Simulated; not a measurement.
Species: Md17+. Configuration: [Hg] 5f4. Calculated with a radial shooting solver on a logarithmic mesh with Libxc functionals: Dirac Kohn-Sham, exchange-only PBE, spin-unpolarised, spherical densities, finite nucleus; open shells fill j = l - 1/2 first; Fermi nuclear charge, rms radius 5.89 fm (estimated from 0.836 A^(1/3) + 0.57 fm).

Spin-orbit splittings of the eigenvalues, e(l+1/2) - e(l-1/2), with zeta = 2 splitting/(2l+1) and mean radii in bohr:

shell  occ.  splitting (eV)  zeta (eV)  <r> j=l-1/2  <r> j=l+1/2
2p        6            6158       4105      0.03877      0.05031
3p        6            1453      969.0       0.1188       0.1394
3d       10           277.0      110.8       0.1195       0.1254
4p        6           397.5      265.0       0.2709       0.3099
4d       10           70.28      28.11       0.3031       0.3141
4f       14           19.72      5.634       0.2958       0.3011
5p        6           108.0      72.03       0.5645       0.6386
5d       10           17.05      6.822       0.6811       0.7027
5f        4           3.650      1.043       0.8040       0.8147

The calculation behind this took 0.23 s (wall time) on one thread (processor not recorded).
